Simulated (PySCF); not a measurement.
C2H9BFN, neutral, multiplicity 1. Atoms are numbered in the order given.

```xyz
14

B      0.0988    -0.1444     0.0000
F      1.4789     0.1535     0.0000
C     -0.4004    -0.8215     1.3736
H     -1.4981    -0.9342     1.4381
H      0.0230    -1.8371     1.4578
H     -0.0660    -0.2676     2.2709
C     -0.4004    -0.8215    -1.3736
H      0.0230    -1.8371    -1.4578
H     -1.4981    -0.9342    -1.4381
H     -0.0660    -0.2676    -2.2709
N     -0.5543     1.4269     0.0000
H     -1.5761     1.4226     0.0000
H     -0.2303     1.9324     0.8283
H     -0.2303     1.9324    -0.8283
```

Geometry optimised at B3LYP-D3(BJ)/def2-SVP. The structure was generated by enumeration; whether it is a known compound was not checked.

All values below come from PBE/def2-TZVP (PySCF).

ESP charges are fitted to the potential on shells at 1.4 to 2.0 van der Waals radii. Atomic charges (e):

| atom | IAO | meta-Löwdin | Löwdin | ESP fit | Mulliken |
|---|---|---|---|---|---|
| B1 | 0.37 | 0.28 | -1.11 | 1.10 | 0.18 |
| F2 | -0.41 | -0.39 | 0.20 | -0.49 | -0.31 |
| C3 | -0.59 | -0.48 | -0.30 | -0.83 | -0.45 |
| H4 | 0.13 | 0.10 | 0.13 | 0.14 | 0.10 |
| H5 | 0.15 | 0.12 | 0.15 | 0.16 | 0.12 |
| H6 | 0.12 | 0.10 | 0.13 | 0.14 | 0.09 |
| C7 | -0.59 | -0.48 | -0.30 | -0.83 | -0.45 |
| H8 | 0.15 | 0.12 | 0.15 | 0.16 | 0.12 |
| H9 | 0.13 | 0.10 | 0.13 | 0.14 | 0.10 |
| H10 | 0.12 | 0.10 | 0.13 | 0.14 | 0.09 |
| N11 | -0.46 | -0.34 | 0.12 | -0.92 | -0.41 |
| H12 | 0.29 | 0.26 | 0.19 | 0.37 | 0.26 |
| H13 | 0.29 | 0.26 | 0.19 | 0.37 | 0.27 |
| H14 | 0.29 | 0.26 | 0.19 | 0.37 | 0.27 |

Computed Mayer and Wiberg (Löwdin basis) orders of the bonds:
| bond | Mayer | Wiberg |
|---|---|---|
| B1–F2 | 1.15 | 1.83 |
| B1–C3 | 1.01 | 1.25 |
| C3–H4 | 0.94 | 0.88 |
| C3–H5 | 0.96 | 0.87 |
| C3–H6 | 0.95 | 0.88 |
| B1–C7 | 1.01 | 1.25 |
| C7–H8 | 0.96 | 0.87 |
| C7–H9 | 0.94 | 0.88 |
| C7–H10 | 0.95 | 0.88 |
| B1–N11 | 0.57 | 0.96 |
| N11–H12 | 0.92 | 0.92 |
| N11–H13 | 0.91 | 0.91 |
| N11–H14 | 0.91 | 0.91 |
